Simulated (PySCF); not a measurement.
Two-photon absorption: `FB(F)c1ccccn1`, C5H4BF2N

Cartesian coordinates in Å; atom numbers follow the order of the lines, from 1:
```xyz
13

F     2.884   -1.243   -0.920
B     2.264   -0.135   -0.586
F     2.967    0.986   -0.623
C     0.762   -0.106   -0.152
C     0.138    1.103    0.183
C    -1.200    1.091    0.568
C    -1.866   -0.129    0.605
C    -1.162   -1.286    0.253
N     0.111   -1.282   -0.114
H     0.704    2.037    0.138
H    -1.715    2.018    0.835
H    -2.915   -0.194    0.901
H    -1.664   -2.260    0.272
```

Theory: PySCF, TDDFT CAM-B3LYP/aug-cc-pVDZ excited states, vertical, gas phase. Geometry: PBE0-D3(BJ)/def2-SVP.

Singlets 5 and 6 lie within 0.01 eV of each other, so their separate moments and overlaps can depend on how they mix.

(1) How strongly do the lowest singlets absorb one photon, and two photons of half the energy?

Results:

(1) δ for parallel linear polarisation; σ at the peak of a Lorentzian of half width 0.1 eV, single beam; Ω is circular over linear.
| state | E (eV) | f | photon λ (nm) | δ (au) | σ (GM) | Ω | main |
| --- | --- | --- | --- | --- | --- | --- | --- |
| S1 | 4.38 | 0.003 | 566 | 0.59 | 0.00 | 1.50 | HOMO→LUMO 0.96 |
| S2 | 5.13 | 0.001 | 483 | 0.51 | 0.01 | 1.50 | HOMO→LUMO+1 0.95 |
| S3 | 5.33 | 0.079 | 465 | 7.25 | 0.07 | 0.98 | HOMO−1→LUMO 0.59, HOMO−1→LUMO+1 0.14 |
| S4 | 5.96 | 0.103 | 416 | 72.2 | 0.94 | 0.94 | HOMO−2→LUMO 0.36, HOMO−1→LUMO+1 0.32 |
| S5 | 6.91 | 0.202 | 359 | 17.2 | 0.30 | 1.18 | HOMO→LUMO+2 0.38, HOMO−1→LUMO+1 0.23 |
| S6 | 6.92 | 0.234 | 358 | 22.5 | 0.40 | 1.45 | HOMO→LUMO+2 0.31, HOMO−1→LUMO+1 0.28 |

Among these, the strongest one-photon state is S6, the strongest two-photon state S4, with a dipole change of 1.6 D (relaxed, norm of the difference vector).

The PySCF run behind this (13 atoms in its input) needed 1.7 min on one thread of Arm Neoverse V1. The host was shared with other jobs, which can slow a run.
